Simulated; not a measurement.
Problem. Db12+, configuration [Hg] 5f(5/2: 5, 7/2: 6) 6p(1/2: 2, 3/2: 0) (not the ground configuration). All-electron calculation, Dirac Kohn-Sham, BLYP, spin-unpolarised, spherical densities, finite nucleus; Fermi nuclear charge, rms radius 5.96 fm (estimated from 0.836 A^(1/3) + 0.57 fm). Program: a radial shooting solver on a logarithmic mesh with Libxc functionals. Some entries of the table are withheld. Estimate them.

| orbital | occ. | eigenvalue (hartree) | <1/r> (bohr^-1) | <r> (bohr) |
|---|---|---|---|---|
| 1s1/2 | 2 | -5927.524 | 159.1 | 0.01106 |
| 2s1/2 | 2 | -1174.046 | 41.68 | 0.04547 |
| 2p1/2 | 2 | -1140.270 | 41.91 | 0.03592 |
| 2p3/2 | 4 | -861.9599 | 26.61 | 0.04809 |
| 3s1/2 | 2 | -314.0775 | 14.85 | 0.1195 |
| 3p1/2 | 2 | -297.9769 | 14.82 | 0.1111 |
| 3p3/2 | 4 | -231.6851 | 10.75 | 0.1328 |
| 3d3/2 | 4 | (1) | 10.65 | (2) |
| 3d5/2 | 6 | (3) | 9.962 | (4) |
| 4s1/2 | 2 | -91.58895 | 6.360 | 0.2569 |
| 4p1/2 | 2 | -83.91601 | 6.265 | 0.2530 |
| 4p3/2 | 4 | -65.51798 | 4.875 | 0.2936 |
| 4d3/2 | 4 | -53.48277 | 4.706 | 0.2860 |
| 4d5/2 | 6 | -50.32126 | 4.461 | 0.2972 |
| 4f5/2 | 6 | -34.47420 | 4.236 | 0.2778 |
| 4f7/2 | 8 | -33.57049 | 4.145 | 0.2831 |
| 5s1/2 | 2 | -27.61096 | 2.922 | 0.5147 |
| 5p1/2 | 2 | -24.31727 | 2.815 | 0.5264 |
| 5p3/2 | 4 | -19.28740 | 2.281 | 0.6075 |
| 5d3/2 | 4 | -14.44826 | 2.078 | (5) |
| 5d5/2 | 6 | -13.69974 | 1.981 | (6) |
| 6s1/2 | 2 | -9.90696 | 1.336 | 1.036 |
| 6p1/2 | 2 | -8.72363 | 1.249 | 1.098 |
| 5f5/2 | 5 | -8.09103 | 1.613 | 0.8010 |
| 5f7/2 | 6 | -7.94351 | 1.579 | 0.8158 |
| 6p3/2 | 0 | -7.53348 | 1.053 | 1.254 |

Solution. 
(1) 3d3/2 eigenvalue (hartree): -206.4219
(2) 3d3/2 <r> (bohr): 0.1136
(3) 3d5/2 eigenvalue (hartree): -194.2199
(4) 3d5/2 <r> (bohr): 0.1197
(5) 5d3/2 <r> (bohr): 0.6503
(6) 5d5/2 <r> (bohr): 0.6753

Time and hardware: the calculation behind this took 0.24 s on one thread (processor not recorded).
